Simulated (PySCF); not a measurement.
The aim was a calculation of C₂H (SMILES [C]#C), doublet (typed; the unrestricted solution is spin-contaminated), geometry from GFN2-xTB with HF/pcseg-1 (PySCF).

PySCF was given this input:
```python
from pyscf import gto, scf

mol = gto.M(
    atom='''
C    -0.00000000   -0.00000000
C     0.00000000    0.00000000    0.72327087
H    -0.00000000   -0.00000000   -1.52765945
''',
    basis='pcseg-1',
    charge=0,
    spin=1,
    verbose=5,
)

mf = scf.UHF(mol)
mf.kernel()
mf.analyze()
```

The log (banner, timings and long lists left out):

```
Traceback (most recent call last):
  File "input.py", line 3, in <module>
  File "site-packages/pyscf/gto/mole.py", line 119, in M
  File "site-packages/pyscf/gto/mole.py", line 2558, in build
  File "site-packages/pyscf/gto/mole.py", line 392, in format_atom
  File "site-packages/pyscf/gto/mole.py", line 4028, in from_zmatrix
ValueError: Zmatrix format error at L1 C     0.00000000    0.00000000    0.72327087
```

**Question.** Why isn't this the intended calculation, and what should change?

**Answer.** The z coordinate of atom 1 was lost. The program stops before any SCF cycle: `ValueError: Zmatrix format error at L1 C     0.00000000    0.00000000    0.72327087`. Mend: give three coordinates.
```diff
     atom='''
-C    -0.00000000   -0.00000000
-C     0.00000000    0.00000000    0.72327087
-H    -0.00000000   -0.00000000   -1.52765945
+C    -0.000000   -0.000000   -0.468661
+C     0.000000    0.000000    0.723271
+H    -0.000000   -0.000000   -1.527659
 ''',
```
The mended run converges to -76.12885 Eh.
